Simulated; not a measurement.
Species: the arsenic ion As3+. Configuration: [Ar] 3d10 4s2.

Calculated with a radial shooting solver on a logarithmic mesh with Libxc functionals: Dirac Kohn-Sham, PBE, spin-unpolarised, spherical densities, point nucleus.

Energy parts (hartree):
part                       energy
total                 -2258.91475
kinetic                2309.99215
electron-nucleus      -5415.07289
Hartree                 928.97390
exchange-correlation    -82.80791

Orbitals (lengths in bohr, moments of r in powers of bohr; r(max) is where P^2 peaks; r(90%) holds 90 % of the orbital's charge):
1s1/2: occ. 2; eigenvalue (hartree) -431.8408; r(max) 0.02973; <r^4> 0.00001999; r(90%) 0.0813; <r^2> 0.002786; small-component weight 1.43e-02
2s1/2: occ. 2; eigenvalue (hartree) -55.88660; r(max) 0.1701; <r^4> 0.004067; r(90%) 0.314; <r^2> 0.04842; small-component weight 2.78e-03
2p1/2: occ. 2; eigenvalue (hartree) -50.06761; r(max) 0.1342; <r^4> 0.002835; r(90%) 0.286; <r^2> 0.03745; small-component weight 2.77e-03
2p3/2: occ. 4; eigenvalue (hartree) -48.72362; r(max) 0.1373; <r^4> 0.003040; r(90%) 0.291; <r^2> 0.03893; small-component weight 2.72e-03
3s1/2: occ. 2; eigenvalue (hartree) -8.25582; r(max) 0.5217; <r^4> 0.2724; r(90%) 0.893; <r^2> 0.4121; small-component weight 6.49e-04
3p1/2: occ. 2; eigenvalue (hartree) -6.29994; r(max) 0.5153; <r^4> 0.3276; r(90%) 0.935; <r^2> 0.4365; small-component weight 5.98e-04
3p3/2: occ. 4; eigenvalue (hartree) -6.11516; r(max) 0.5238; <r^4> 0.3506; r(90%) 0.951; <r^2> 0.4516; small-component weight 5.82e-04
3d3/2: occ. 4; eigenvalue (hartree) -2.76877; r(max) 0.4750; <r^4> 0.7192; r(90%) 1.12; <r^2> 0.5632; small-component weight 4.59e-04
3d5/2: occ. 6; eigenvalue (hartree) -2.74178; r(max) 0.4778; <r^4> 0.7385; r(90%) 1.13; <r^2> 0.5707; small-component weight 4.54e-04
4s1/2: occ. 2; eigenvalue (hartree) -1.63260; r(max) 1.532; <r^4> 17.99; r(90%) 2.55; <r^2> 3.439; small-component weight 1.03e-04
4p1/2: occ. 0; eigenvalue (hartree) -1.21968; r(max) 1.734; <r^4> 32.13; r(90%) 2.96; <r^2> 4.548; small-component weight 7.96e-05
4p3/2: occ. 0; eigenvalue (hartree) -1.20229; r(max) 1.758; <r^4> 33.73; r(90%) 2.99; <r^2> 4.665; small-component weight 7.80e-05

The highest occupied level is 4s1/2 at -44.425 eV. Summed over all electrons, <r^2> = 16.39 bohr^2, which gives a Langevin (diamagnetic) susceptibility term of -13 x 10^-6 cm^3/mol. The density falls to 0.001 e/bohr^3 at r = 3.15 bohr. For comparison, the ionisation energy in NIST's Atomic Spectra Database is 50.2 eV (measured). In exact Kohn-Sham theory the highest level is minus the ionisation energy, but local and semilocal functionals leave it too shallow, through self-interaction and a potential that decays too fast; potentials with the right tail come closer.

The run behind this needed 0.1 s on one thread (processor not recorded).
